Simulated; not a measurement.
Isolated molecules relaxed with PBE0-D4/def2-TZVP; ΔE leaves out vibrations. CCSD(T)/CBS is the MP2 limit (def2-TZVPP, def2-QZVPP) plus CCSD(T) − MP2 in def2-TZVPP, frozen cores. Functionals use def2-TZVPP. def2 core potentials past Kr. For As, Te outer-core shells are correlated without core-valence functions, which leaves a few kJ/mol of doubt a bond. Scalar relativity is left out up to krypton. Each species was taken in one conformer, which may not be the lowest.

`C[Te][AsH]O` + `OB(O)[SiH3]` → `C[Te]B(O)O` + `O[AsH][SiH3]`  (redistribution)

```tsv
level	ΔE (kJ/mol)
revPBE-D4	-15.6
B97M-V	-24.1
PBE	-14.8
CCSD/def2-TZVPP	-31.1
```

**Question.** What does CCSD(T)/CBS give? (Estimate.)

**Answer.** The program gave: -25.4 kJ/mol. The listed levels differ from it by 9.8, 1.3, 10.6, -5.7 kJ/mol.

Largest T1 diagnostic among the species: 0.014.

From PBE to PBE0 (25 % exact exchange), in def2-TZVPP and without D4, ΔE moves by −7.7 kJ/mol. Leaving LDA and LC-ωPBE aside and taking each functional with its dispersion term where it has one, the values, not all of them listed here, spread over 20.6 kJ/mol, from PBE-QIDH to BLYP-D4. LDA lies −4.3 kJ/mol from PBE without D4.

CCSD(T)/CBS has its own doubt, a few kJ/mol and more with outer-core shells, so smaller differences from it don't rank the levels.

Wall-clock times of runs on species here (8 to 10 atoms): revPBE-D4/def2-TZVPP single point (4 runs), 2.1 to 2.3 s each; CCSD(T)/def2-TZVPP single point (4 runs), 77 s to 4.8 min each. They ran on 2 to 4 threads of Arm Neoverse V1 or Arm Neoverse V2 (where recorded). Some hosts were shared, so the times are rough. The program was a development build.
